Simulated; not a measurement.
The fermium ion Fm+ inside a hard spherical wall (all orbitals vanish at R), configuration held at [Rn] 5f12 7s1 and not refilled when levels cross. Method: scalar-relativistic Kohn-Sham, PBE, spin-unpolarised, spherical densities, point nucleus; computed with a radial shooting solver on a logarithmic mesh with Libxc functionals. Eigenvalues in eV, with the zero of energy where the potential of the charges vanishes at infinity; a dash marks a level that is unbound or too diffuse for the functional's potential to be trusted. A positive occupied level is held by the wall or, in an anion where self-interaction has pushed it up, behind a barrier. The pressure on the wall is -dE/dV.

R (bohr)  E (hartree)  kinetic (hartree)    e(6s)    e(6p)    e(5f)   e(7s)  e(6d, empty)  e(7p, empty)  pressure (GPa)
free      -34733.4039          42689.775  -66.940  -31.753  -11.798  -9.569        -6.219        -5.140               0
20        -34733.4039          42689.775  -66.940  -31.753  -11.798  -9.569        -6.219        -5.140        < 0.0001
15        -34733.4039          42689.775  -66.940  -31.753  -11.797  -9.569        -6.219        -5.139        < 0.0001
12        -34733.4039          42689.775  -66.939  -31.752  -11.797  -9.568        -6.218        -5.122        0.000225
10        -34733.4037          42689.778  -66.928  -31.742  -11.786  -9.557        -6.202        -5.031         0.00529
8         -34733.4015          42689.801  -66.836  -31.652  -11.695  -9.443        -6.077        -4.538           0.110
7         -34733.3956          42689.849  -66.673  -31.495  -11.534  -9.193        -5.849        -3.768           0.480
3.5       -34732.6162          42693.905  -60.774  -25.899   -5.201   8.239         4.216        26.649             250
2         -34716.2275          42763.404  -14.900   31.463   44.125  171.49        89.542        232.92           25500
1.5       -34663.5361          42959.241   92.105   171.43   129.91  491.93        269.62        599.70          227000

Time and hardware: 10 timed runs behind this needed 0.26 to 0.33 s of wall time each (median 0.31 s), on one thread of Intel Xeon Platinum 8259CL. The hosts were shared, so the times are rough.
